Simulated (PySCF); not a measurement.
# EPR parameters of C4H7O2S

Species: C₄H₇O₂S (doublet state).
Z-matrix (Å and degrees, GFN2-xTB geometry), rows numbered from 1:
```
C 
C   1  1.4957
S   2  1.6315  1  122.46
O   2  1.3197  1  112.97  3  -179.24
C   4  1.4676  2  119.05  1  -177.74
C   5  1.4664  4  112.57  2    80.19
O   6  1.3587  5  121.58  4    77.03
H   1  1.0897  2  109.18  3    76.06
H   1  1.0872  2  110.37  3  -164.16
H   1  1.0870  2  109.98  3   -42.09
H   5  1.0942  4  102.82  2  -158.88
H   5  1.0944  4  107.29  2   -41.75
H   6  1.0739  5  121.99  4   -82.04
H   7  0.9658  6  110.15  5    11.41
```

The hyperfine couplings belong to this conformer and change with its torsions.

Identity: `CC(=S)OC[CH]O` [radical].

Theory: UKS B3LYP, pcH-1 on C H O S, non-relativistic, mean-field spin-orbit, GIAO (PySCF). One conformer (not necessarily the lowest) at the GFN2-xTB geometry, without solvent, vibrations or thermal averaging. GFN2-xTB frequencies show an imaginary mode (42i cm⁻¹), so this geometry is no minimum at that level. A GFN2-xTB geometry isn't a minimum of the functional, and hyperfine couplings can be far from their values at a DFT geometry. The SCF solution wasn't tested for stability.

| Quantity | Value |
| --- | --- |
| g1, g2, g3 | 2.00171, 2.00228, 2.00433 |
| g_iso | 2.00277 |
| Form of g | rhombic: the two nearest values differ by 22 % of g3 − g1 |
| ⟨S²⟩ | 0.7535 (exact 0.7500) |
| HOMO–LUMO gap, α and β orbitals | 3.76, 4.51 eV |
| Total energy | -705.23342 Eh |

Hyperfine couplings atom by atom, in MHz; T1 to T3 are the principal values of the dipolar part; ρ(0) is the spin density at the nucleus:

| atom | isotope | a_iso | of which spin–orbit | T1 | T2 | T3 | Mulliken spin population | ρ(0) (bohr⁻³) |
| --- | --- | --- | --- | --- | --- | --- | --- | --- |
| C1 | 13C | 7.4 | 0.0 | -0.6 | -0.5 | 1.1 | 0.00 | 0.0066 |
| C2 | 13C | -1.3 | 0.0 | -1.6 | 0.1 | 1.5 | 0.00 | -0.0011 |
| S3 | 33S | 0.6 | 0.0 | -2.4 | -1.0 | 3.4 | 0.01 | 0.0020 |
| O4 | 17O | -56.2 | 0.1 | -21.3 | 10.1 | 11.1 | 0.05 | 0.0928 |
| C5 | 13C | 11.8 | 0.0 | -1.9 | -0.4 | 2.2 | -0.01 | 0.0105 |
| C6 | 13C | 108.0 | 0.0 | -72.7 | -71.8 | 144.4 | 0.84 | 0.0961 |
| O7 | 17O | -23.1 | 0.1 | -73.5 | 35.5 | 38.0 | 0.15 | 0.0382 |
| H8 | 1H | 0.0 | 0.0 | -0.9 | -0.8 | 1.6 | 0.00 | 0.0000 |
| H9 | 1H | -0.2 | 0.0 | -1.1 | -0.9 | 2.0 | 0.00 | 0.0000 |
| H10 | 1H | 2.9 | 0.0 | -0.8 | -0.6 | 1.5 | 0.00 | 0.0007 |
| H11 | 1H | 17.7 | 0.0 | -6.0 | -3.4 | 9.5 | 0.01 | 0.0040 |
| H12 | 1H | 13.5 | 0.0 | -7.0 | -3.0 | 10.0 | 0.00 | 0.0030 |
| H13 | 1H | -50.8 | 0.0 | -33.3 | -2.2 | 35.5 | -0.04 | -0.0114 |
| H14 | 1H | -13.8 | 0.0 | -14.7 | -9.3 | 24.1 | -0.01 | -0.0031 |

The largest Mulliken spin populations are on C6 (+0.84) and O7 (+0.15). The angles at C6 add up to 357.0°, so it is nearly planar; its axial dipolar tensor and the negative coupling of its proton fit spin in a p orbital normal to that plane.

Axes: g3 points within 11° of the C5–C6 bond.

Under fast tumbling the dipolar parts average out, and these isotropic splittings remain: 1 × 1H (H13, I = 1/2, 2 lines) with 1.81 mT, 2 × 1H (H11/H12, I = 1/2, 3 lines) with 0.56 mT, 1 × 1H (H14, I = 1/2, 2 lines) with 0.49 mT and 3 × 1H (H8/H9/H10, I = 1/2, 4 lines) with 0.03 mT.

Class means assume fast exchange of nuclei equivalent by connectivity; if that motion is slow, each nucleus keeps its own coupling.

The 13C coupling of C6 (108.0 MHz) shows only in satellite lines or after enrichment, since that isotope makes up about 1.07 % of natural carbon.

The 17O coupling of O4 (-56.2 MHz) shows only in satellite lines or after enrichment, since that isotope makes up about 0.038 % of natural oxygen.

On one thread, Arm Neoverse V1 (aarch64), shared host with 32 logical CPUs at a one-minute load of 28, this took 80 s of wall time (with the writing of density and orbital grids) and 0.91 GiB of memory at its peak.
